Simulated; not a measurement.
Reactions of C2H6BNS, SMILES `BC(=N)CS`.

Calculated with an electronic-structure code (gas phase, PBE0-D4/def2-TZVP geometries, no zero-point term in ΔE). CBS: MP2 limit from def2 TZ/QZ plus the TZ coupled-cluster correction, frozen cores. This one scheme is used for every species. Functionals use def2-TZVPP. For Ge outer-core shells are correlated without core-valence functions, which leaves a few kJ/mol of doubt a bond. Scalar relativity is left out up to krypton. One conformer a species, not always the lowest. Close contacts that the SMILES don't draw, and that count in the energies: S···B 2.14 Å in `BC(=N)CS`; H···Al 1.92 Å in `B[S][Al]([F])[F]`.

```tsv
reaction	HF/CBS(def2) (kJ/mol)	ωB97X-V (kJ/mol)	PBE-D4 (kJ/mol)	r2SCAN-D4 (kJ/mol)
`BC(=N)CS` + `NCS` → `BNCS` + `N=CCS`	-186	-146	-127	-137
`BC(=N)CS` + `CB(N)N` → `BNB(C)N` + `N=CCS`	-164	-120	-98	-108
`BC(=N)CS` + `[F][Al]([F])[SH]` → `B[S][Al]([F])[F]` + `N=CCS`	-101	-80	-68	-79
`BC(=N)CS` + `N=CCl` → `B/N=C\Cl` + `N=CCS`	-143	-106	-100	-107
`BC(=N)CS` + `N[SiH2][SiH3]` → `BN[SiH2][SiH3]` + `N=CCS`	-172	-128	-106	-116
`BC(=N)CS` + `O[CH](Cl)[GeH3]` → `B[CH](Cl)[GeH3]` + `N=C(O)CS`	-123	-92	-72	-85
```

(1) Give the CCSD(T)/CBS values in the same order. (An estimate is asked.)

Largest T1 diagnostic: 0.015, for `B[S][Al]([F])[F]`.

## Answers

(1) The program gave: -146, -121, -85, -105, -129, -89 kJ/mol.

Wall-clock times of runs on species here (5 to 13 atoms): PBE-D4/def2-TZVPP single point (15 runs), 0.9 to 6 s each; PBE0-D4/def2-TZVP vibrational analysis (11 runs), 26 s to 2.9 min each. They ran on 2 to 4 threads of various AMD EPYC, Arm Neoverse and Intel Xeon processors (where recorded). Some hosts were shared, so the times are rough. The program was a development build.
